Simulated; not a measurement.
# CH2BClSi: where a starting geometry ends

The starting geometry of this gas-phase singlet was optimised with GFN2-xTB; its bonds are those of `[Si]=CBCl`.

```yaml
atoms:
  - { symbol: C, position_ang: [-0.3864, -0.8880, -0.4975] }
  - { symbol: B, position_ang: [0.5893, 0.0457, 0.1573] }
  - { symbol: Cl, position_ang: [0.0229, 1.4325, 1.0367] }
  - { symbol: Si, position_ang: [0.0931, -2.3415, -1.4155] }
  - { symbol: H, position_ang: [-1.4482, -0.6704, -0.4066] }
  - { symbol: H, position_ang: [1.7577, -0.1072, 0.1114] }
```

Q: Where would you expect an optimisation with PBE0-D3(BJ)/def2-SVP to take it?

A: New bonds form, giving a structure with H6 bridging B2 and Si4, given below by its coordinates. Distances that change by over a tenth: B2–H6 (1.18 → 1.30 Å). Contacts that close: B2–Si4 (2.90 → 2.15 Å), Si4–H6 (3.18 → 1.77 Å).

The energy falls by 0.69 eV over 13 steps:

```tsv
step	E − E(last) (eV)
1	0.691
2	0.595
4	0.469
5	0.339
6	0.205
8	0.015
9	0.003
10	0.001
12	0.000
13	0.000
```

Final geometry (Å):

| atom | x (Å) | y (Å) | z (Å) |
| --- | --- | --- | --- |
| C | -0.6771 | -0.8533 | -0.4889 |
| B | 0.3384 | -0.0038 | 0.1147 |
| Cl | 0.4848 | 1.4566 | 1.0737 |
| Si | 0.7247 | -1.7843 | -1.0267 |
| H | -1.7625 | -0.8625 | -0.5483 |
| H | 1.5201 | -0.4816 | -0.1386 |

Frequencies at the end are all real (lowest 225 cm⁻¹). Run with an electronic-structure code, 24 s on 1 thread of Arm Neoverse V2, on a shared host.
